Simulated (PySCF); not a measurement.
# Unknowns

[PySCF 2.14: J: B3LYP/pcJ-1 (spin–dipole term left out of most H,H and C,H couplings); σ from GIAO-PBE0/pcSseg-1; structure optimised with GFN2-xTB; isolated molecule; no relativistic terms; one computed conformer; one averaged value for each set of equivalent atoms]

Scale: TMS for 1H (σ = 31.72 ppm) and 13C (σ = 186.93 ppm) (reference shieldings calculated alike). Multiplet labels drop J under 1 Hz and among equivalent protons, and merge close values. Unscaled 3J(H,H) run several per cent high. Where no couplings were computed, multiplicities follow the n + 1 count of equivalent neighbours, and m marks all less simple cases (inequivalent or close neighbours, rings, F or P nearby). One-bond C–F couplings are unscaled and too large by tens of Hz. Shifts are as computed. Against solution values, carbons near 30 ppm lie about +3 ppm off and those near 130 ppm about +5 ppm. Of 1211 compounds with measured shifts, 218 miss one by over three times the rms of a fit or turn the order of signals round; such compounds aren't used in these exercises.

Question: C6H13N3Si. 1H NMR (600 MHz, computed): δ 4.57 (s, 3H), 4.36 (sept, 1H), 2.66 (s, 3H), 1.52 (d, 6H). 13C{1H} NMR (computed): δ 154.0 (C), 151.8 (C), 51.0 (CH), 24.0 (CH3), 16.1 (CH3). Identify the compound.

Answer: `Cc1nnc([SiH3])n1C(C)C`. The formula gives 3 degrees of unsaturation (1 ring in the answer). 5 carbon signals for 6 carbons: some carbons are equivalent by symmetry or fast rotation. Carbon types of the structure: 2 × C, 1 × CH, 3 × CH3, leaving 3 H on heteroatoms. δC 154.0, 151.8: substituted aromatic carbon next to a ring nitrogen. δC 24.0: methyl carbon; aliphatic region, no heteroatom directly attached. δC 16.1: methyl carbon on an aromatic ring; aliphatic region, no heteroatom directly attached. δH 2.66: hydrogen on a methyl carbon on an aromatic ring; benzylic-type position, deshielded by the ring.

The data come from this structure; uniqueness wasn't tested.

Question: C5H5FO2. 1H NMR (400 MHz, computed): δ 6.82 (dd, J = 1.9, 1.3 Hz, 1H), 5.50 (dd, J = 7.1, 1.3 Hz, 1H), 3.91 (s, 3H). 13C{1H} NMR (computed): δ 165.6 (C, d, J = 351.1 Hz), 157.2 (C, d, J = 2.6 Hz), 119.5 (CH, d, J = 2.3 Hz), 79.5 (CH, d, J = 12.2 Hz), 58.6 (CH3). What is it?

Answer: SMILES COc1coc(F)c1. The formula gives 3 degrees of unsaturation (1 ring in the answer). 5 carbon signals for 5 carbons: no two carbons are equivalent. Carbon types of the structure: 2 × C, 2 × CH, 1 × CH3, which accounts for all hydrogens. δC 165.6: aromatic carbon bearing fluorine; an ipso carbon deshielded by its heteroatom. δC 157.2: aromatic carbon bearing oxygen; an ipso carbon deshielded by its heteroatom. δC 119.5: aromatic CH next to the ring oxygen; it is ortho or para to a lone-pair donor and shielded by resonance. δC 79.5: aromatic CH; it is ortho or para to a lone-pair donor and shielded by resonance.

The shifts were computed for this structure.

Wall time of the runs: PBE0/pcSseg-1 NMR shielding (2 runs, 13 to 23 atoms), 23 to 72 s each on one thread of Arm Neoverse V1; B3LYP/pcJ-1 indirect spin-spin coupling (13 atoms), 86 s on one thread of Arm Neoverse N1. Each time covers all that its run computed. The hosts were shared with other jobs, which can slow a run.
